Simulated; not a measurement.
Consider the ligand exchange at the Si–C bond: `CSC[SiH3]` + `C[NH][InH2]` → `C[N]([SiH3])[InH2]` + `CSC`.

Calculated with an electronic-structure code (gas phase, PBE0-D4/def2-TZVP geometries, no zero-point term in ΔE). CBS: MP2 limit from def2 TZ/QZ plus the TZ coupled-cluster correction, frozen cores. Functionals use def2-TZVPP. B3LYP here is the variant with VWN-RPA as its local correlation; programs differ in this. HSE06 is defined as in plane-wave codes. def2 core potentials past Kr. For In outer-core shells are correlated without core-valence functions, which leaves a few kJ/mol of doubt a bond. One conformer a species, not always the lowest.

Problem. Is it downhill or uphill in electronic energy at CCSD(T)/CBS, and by how much? (An estimate is asked.)

Solution. The calculation gave: Downhill: ΔE = -64.6 kJ/mol.

Problem. What do these levels give: B3LYP-D4, r2SCANh-D4, HSE06-D4, B2PLYP, revPBE, BLYP, PBE0, r2SCAN0, MP2/def2-SVP, SCS-MP2/def2-TZVPP, HF/CBS(def2), MP2/CBS(def2)? (An estimate is asked.)

Solution. The program gave: B3LYP-D4 -61.8, r2SCANh-D4 -60.6, HSE06-D4 -57.0, B2PLYP -62.1, revPBE -50.0, BLYP -55.1, PBE0 -54.9, r2SCAN0 -60.7, MP2/def2-SVP -65.1, SCS-MP2/def2-TZVPP -67.4, HF/CBS(def2) -67.4, MP2/CBS(def2) -67.6 kJ/mol.

Largest T1 diagnostic among the species: 0.016.

The D4 term adds −3.8 kJ/mol with B3LYP and −2.0 kJ/mol with PBE0; it sums over pairs of atoms, weighted by their polarisabilities, and B3LYP, whose exchange is more repulsive, gets the larger term. From PBE to PBE0 (25 % exact exchange), in def2-TZVPP and without D4, ΔE moves by −3.4 kJ/mol.

Wall times of runs on species here (9 to 12 atoms): PBE0-D4/def2-TZVPP single point (4 runs), 2 to 4.3 s each; B3LYP-D4/def2-TZVPP single point (4 runs), 2.7 to 7.5 s each; PBE0-D4/def2-TZVP relaxation (4 runs), 11 to 38 s each; CCSD(T)/def2-TZVPP single point (4 runs), 27 s to 5.2 min each. They ran on 2 to 4 threads of Arm Neoverse V1 or Arm Neoverse V2 (where recorded). Some hosts were shared, and the program was a development build.
